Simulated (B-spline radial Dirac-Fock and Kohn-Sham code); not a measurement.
# Ionisation cross sections of Hg⁺ by electron impact

System: Hg⁺, [Xe] 4f14 5d10 6s1.

Input file task.json (cfg lists n, l and occupation; rrms is the nuclear radius in fm):

```json
{"items": [{
  "Z": 80,
  "q": 1,
  "cfg": [[1, 0, 2], [2, 0, 2], [2, 1, 6], [3, 0, 2], [3, 1, 6], [3, 2, 10], [4, 0, 2], [4, 1, 6], [4, 2, 10], [4, 3, 14], [5, 0, 2], [5, 1, 6], [5, 2, 10], [6, 0, 1]],
  "A": 202,
  "rrms": 5.4648,
  "do": "impact",
  "T": [10.0, 15.0, 20.0, 30.0, 40.0, 50.0, 70.0, 100.0, 150.0, 200.0, 300.0, 500.0, 1000.0, 2000.0, 3000.0, 5000.0, 10000.0, 15000.0, 20000.0, 30000.0, 50000.0, 100000.0, 200000.0, 300000.0, 1000000.0],
  "ie": 18.7569
}]}
```

Run with: `python xray2_run.py task.json out`

The computed values come from a radial atomic solver: the relativistic binary-encounter-Bethe (RBEB) model with Dirac-Fock orbital kinetic energies; direct ionisation only. For shells bound by less than 100 eV the term U + B of the denominator is divided by n when n is 3 or more, and by 2 for n = 1, 2 in singly charged ions. Excitation-autoionisation and multiple ionisation are left out; it is a semi-empirical estimate, least reliable for totals near the maximum.

Orbital inputs (open shells are filled statistically over j, and the NIST value is set on the highest orbital of the configuration average):

```
subshell  N   B (eV)             source of B    U (eV)
      1s  2  83663.0           Dirac-Fock −ε  116146.0
      2s  2  14981.9           Dirac-Fock −ε   27773.1
   2p1/2  2  14345.3           Dirac-Fock −ε   27603.8
   2p3/2  4  12394.3           Dirac-Fock −ε   20099.7
      3s  2   3631.0           Dirac-Fock −ε    8846.7
   3p1/2  2   3346.0           Dirac-Fock −ε    8685.3
   3p3/2  4   2908.1           Dirac-Fock −ε    6844.0
   3d3/2  4   2442.5           Dirac-Fock −ε    6652.1
   3d5/2  6   2349.5           Dirac-Fock −ε    6263.2
      4s  2    842.8           Dirac-Fock −ε    2858.9
   4p1/2  2    719.7           Dirac-Fock −ε    2722.6
   4p3/2  4    612.6           Dirac-Fock −ε    2199.4
   4d3/2  4    411.5           Dirac-Fock −ε    1968.6
   4d5/2  6    391.2           Dirac-Fock −ε    1855.7
   4f5/2  6    130.5           Dirac-Fock −ε    1463.2
   4f7/2  8    126.2           Dirac-Fock −ε    1425.6
      5s  2    147.7           Dirac-Fock −ε     673.1
   5p1/2  2    105.2           Dirac-Fock −ε     577.1
   5p3/2  4    86.28           Dirac-Fock −ε     453.7
   5d3/2  4    26.55           Dirac-Fock −ε     269.1
   5d5/2  6    24.48           Dirac-Fock −ε     243.5
      6s  1    18.76  NIST ionisation energy     82.32
```

Inner-shell cross sections in barn (the model is not trusted for the total of d- and f-block atoms):

| T (eV) | K | L1 | L2 | L3 | M4 | M5 |
| --- | --- | --- | --- | --- | --- | --- |
| 3000 | – | – | – | – | 1130 | 2240 |
| 5000 | – | – | – | – | 4160 | 7130 |
| 10000 | – | – | – | – | 6420 | 10600 |
| 15000 | – | 0.0860 | 3.62 | 50.4 | 6580 | 10700 |
| 20000 | – | 25.7 | 32.2 | 136 | 6320 | 10200 |
| 30000 | – | 62.8 | 71.3 | 233 | 5630 | 9020 |
| 50000 | – | 92.9 | 102 | 296 | 4560 | 7260 |
| 100000 | 0.457 | 104 | 112 | 300 | 3270 | 5170 |
| 200000 | 2.86 | 97.9 | 104 | 268 | 2390 | 3770 |
| 300000 | 4.11 | 93.7 | 99.6 | 252 | 2080 | 3270 |
| 1e+06 | 7.58 | 95.1 | 100 | 247 | 1760 | 2770 |
